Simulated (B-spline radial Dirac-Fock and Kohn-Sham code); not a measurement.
# How core holes in Po⁺ decay

System: polonium as Po⁺ in the configuration 1s2 2s2 2p6 3s2 3p6 3d10 4s2 4p6 4d10 4f14 5s2 5p6 5d10 6s2 6p3.

Input of the calculation (task.json; shells as n, l, electrons):

```json
{"items": [{
  "Z": 84,
  "q": 1,
  "cfg": [[1, 0, 2], [2, 0, 2], [2, 1, 6], [3, 0, 2], [3, 1, 6], [3, 2, 10], [4, 0, 2], [4, 1, 6], [4, 2, 10], [4, 3, 14], [5, 0, 2], [5, 1, 6], [5, 2, 10], [6, 0, 2], [6, 1, 3]],
  "A": 209,
  "rrms": 5.5628,
  "do": ["binding", "quiet", "decay"],
  "holes": ["K", "L1", "L2", "L3", "M1", "M2", "M3", "M4", "M5", "N1", "N2", "N3", "N4", "N5", "N6", "N7"]
}]}
```

Launch: `python xray_run.py task.json out`

Calculated with a B-spline atomic structure program, using a relativistic independent-particle model: LDA orbitals of the hole state, radiative multipoles to third order, Auger rates from the Coulomb interaction with a continuum orbital, Dirac-Fock energies.

Partial widths are in eV. Coster-Kronig decay leaves a hole in the same principal shell; its rates are the weakest part of the model, often 1.5 to 2.5 times too large and more for N holes. Holes without an open Auger channel, or with an unreliable SCF state, are not listed.

```tsv
hole	radiative	Auger	Coster-Kronig	total	fluorescence yield	lifetime (fs)
K (1s)	62.8	1.80	0	64.6	0.972	0.0102
L1 (2s)	1.54	2.10	11.1	14.8	0.104	0.0446
L2 (2p1/2)	2.67	3.00	0.788	6.46	0.413	0.102
L3 (2p3/2)	2.32	4.13	0	6.44	0.360	0.102
M1 (3s)	0.0641	1.38	17.5	18.9	0.00339	0.0348
M2 (3p1/2)	0.0713	1.48	11.9	13.5	0.00528	0.0487
M3 (3p3/2)	0.0773	1.94	8.94	11.0	0.00706	0.0601
M4 (3d3/2)	0.0967	2.63	0.162	2.89	0.0335	0.228
M5 (3d5/2)	0.0906	2.78	0	2.87	0.0315	0.229
N1 (4s)	0.00284	0.276	13.1	13.3	0.000213	0.0494
N2 (4p1/2)	0.00410	0.290	12.8	13.1	0.000313	0.0502
N3 (4p3/2)	0.00278	0.320	8.75	9.07	0.000306	0.0725
N4 (4d3/2)	0.00246	0.433	6.67	7.10	0.000347	0.0927
N5 (4d5/2)	0.00203	0.492	6.01	6.50	0.000313	0.101
N6 (4f5/2)	3.33e-05	0.159	0	0.159	0.000209	4.13
N7 (4f7/2)	3.04e-05	0.157	0	0.157	0.000194	4.20
```
